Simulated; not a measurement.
Species: Pa II. Configuration: [Rn] 5f2 6d1 7s1 (not the ground configuration). All-electron calculation, non-relativistic Kohn-Sham, PBEsol, spin-polarised, spherical densities, point nucleus; open shells are filled with parallel spins first (spin-orbit coupling, left out, can overturn this in heavy ions); relativity is left out, which matters for an element this heavy. Program: a radial shooting solver on a logarithmic mesh with Libxc functionals.

Unscreened Slater integrals over Kohn-Sham orbitals (cm^-1). They are taken over the spin-up orbitals.

integral    value
F0(7s,7s)   46543
F0(7s,6d)   53425
G2(7s,6d)   14790
F0(7s,5f)   58993
G3(7s,5f)  3058.0
F0(7s,6p)   57006
G1(7s,6p)  4311.1
F0(6d,6d)   70077
F2(6d,6d)   36988
F4(6d,6d)   24564
F0(6d,5f)   86465
F2(6d,5f)   28898
F4(6d,5f)   15501
G1(6d,5f)   16879
G3(6d,5f)   12683
G5(6d,5f)  9563.1
F0(6d,6p)   81233
F2(6d,6p)   39312
G1(6d,6p)   44555
G3(6d,6p)   27813
F0(5f,5f)  146420
F2(5f,5f)   72526
F4(5f,5f)   47116
F6(5f,5f)   34485
F0(5f,6p)  115580
F2(5f,6p)   50733
G2(5f,6p)   32837
G4(5f,6p)   24366
F0(6p,6p)  102170
F2(6p,6p)   55951

Derived for the open shells (J is the average intra-shell exchange parameter used in DFT+U). 5f: F4/F2 = 0.650, F6/F2 = 0.475, J = (286 F2 + 195 F4 + 250 F6)/6435 = 5991 cm^-1. 6d: Racah B = F2/49 - 5 F4/441 = 476.3 cm^-1, C = 35 F4/441 = 1950 cm^-1, C/B = 4.09, F4/F2 = 0.664, J = (F2 + F4)/14 = 4397 cm^-1.

Cost: the run behind this needed 0.38 s (wall time) on one thread (processor not recorded).
